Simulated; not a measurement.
`FBSCF` + `C[Si](C)(C)O` → `C[Si](C)(C)OBF` + `FCS`  (ligand exchange at a B–S bond)

Calculated with an electronic-structure code (gas phase, PBE0-D4/def2-TZVP geometries, no zero-point term in ΔE). CBS: MP2 limit from def2 TZ/QZ plus the TZ coupled-cluster correction, frozen cores. Functionals use def2-TZVPP. Each species was taken in one conformer, which may not be the lowest.

```csv
species,PBE0 energy (Eh)
`FBSCF`,-662.42068
`C[Si](C)(C)O`,-484.88170
`C[Si](C)(C)OBF`,-609.60567
`FCS`,-537.72487
```

**Question.** Work out ΔE.

**Answer.** ΔE = (-609.60567) + (-537.72487) − (-662.42068) − (-484.88170) = -0.02816 Eh = -73.9 kJ/mol. CCSD(T)/CBS gives -80.5 kJ/mol.

Largest T1 diagnostic among the species: 0.013.

At CCSD(T), def2-SVP lies −15.1 kJ/mol from the extrapolated value and def2-TZVPP −0.8 kJ/mol. From BLYP to BHLYP (50 % exact exchange), in def2-TZVPP and without D4, ΔE moves by −10.3 kJ/mol. Leaving LDA and LC-ωPBE aside and taking each functional with its dispersion term where it has one, the values, not all of them listed here, spread over 22.1 kJ/mol, from BHLYP-D4 to revPBE-D4. LDA lies −5.4 kJ/mol from PBE without D4.

Wall-clock times of runs on species here: PBE0-D4/def2-TZVP vibrational analysis (3 runs), 38 s to 2.3 min each. They ran on 2 threads of Arm Neoverse V1 (where recorded), plus one NVIDIA H100 GPU for one of the runs. Some shared hosts and GPUs; development build.
